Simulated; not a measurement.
Total energies of `C[CH2][Zn][CH3]`.

```tsv
atom	x (Å)	y (Å)	z (Å)
C1	-0.9874	1.8656	-0.0386
C2	0.2517	1.1827	0.5405
Zn3	0.4652	-0.7042	0.0736
C4	0.6754	-2.5808	-0.3913
H5	-1.9121	1.3849	0.2929
H6	-1.0523	2.9184	0.2582
H7	-0.9934	1.8432	-1.1320
H8	1.1551	1.7136	0.2187
H9	0.2434	1.2597	1.6341
H10	0.5235	-2.7410	-1.4621
H11	-0.0464	-3.2029	0.1450
H12	1.6772	-2.9392	-0.1391
```

The species carries charge 0 and has multiplicity 1. For Zn the d shell is correlated and the shells below it are frozen. Scalar relativity is left out up to krypton. Geometry: relaxed with PBE0-D4/def2-TZVP. It is one conformer, not always the lowest. Basis def2-TZVPP.

RPA on PBE orbitals: Hartree–Fock energy of these orbitals -1896.01741 Eh, correlation -1.57765 Eh (frozen core).

| functional | energy without D4 (Eh) | D4 term (kJ/mol) |
| --- | --- | --- |
| LDA (SPW92) | -1894.51840 | – |
| PBE | -1898.12006 | -17.3 |
| BLYP | -1898.57284 | -38.6 |
| B97M-V | -1898.20728 | – |
| PBE0 | -1898.16099 | -14.5 |
| B3LYP | -1898.62477 | -27.7 |
| r2SCANh | -1898.44970 | -4.6 |
| r2SCAN0 | -1898.42120 | -5.1 |
| HSE06 (plane-wave form) | -1898.15131 | -13.5 |
| BHLYP | -1898.43655 | -20.5 |
| LC-ωPBE | -1898.26353 | – |
| ωB97X-V | -1898.35782 | – |
| ωB97M-V | -1898.38375 | – |
| B2PLYP | -1898.16228 | – |

**Question.** Give the same for revPBE, r2SCAN, CAM-B3LYP, PBE-QIDH. (Best estimate.)

**Answer.** The calculation gave: 
```csv
functional,energy without D4 (Eh),D4 term (kJ/mol)
revPBE,-1898.40691,-57.8
r2SCAN,-1898.46989,-4.4
CAM-B3LYP,-1898.60120,-14.6
PBE-QIDH,-1897.89871,–
```

B3LYP takes the VWN-RPA correlation (the form of Gaussian; ORCA's B3LYP/G). HSE06 is the plane-wave form, built on full-range PBE exchange. The double hybrids freeze the cores in their second-order part.

LC-ωPBE has ω = 0.4 bohr⁻¹.

Wall times of runs on this molecule (12 atoms): LC-wPBE/def2-TZVPP single point, 6.6 s on 2 threads; PBE0-D4/def2-TZVP relaxation, 10 s on one NVIDIA H100 GPU, with 2 threads; PBE0-D4/def2-TZVPP single point, 11 s on 2 threads; B97M-V/def2-TZVPP single point, 24 s on 2 threads; wB97M-V/def2-TZVPP single point, 28 s on 2 threads; PBE0-D4/def2-TZVP vibrational analysis, 99 s on one NVIDIA H100 GPU, with 2 threads. The processor was AMD EPYC 7R13. The hosts and some GPUs were shared, so the times are rough. The program was a development build.
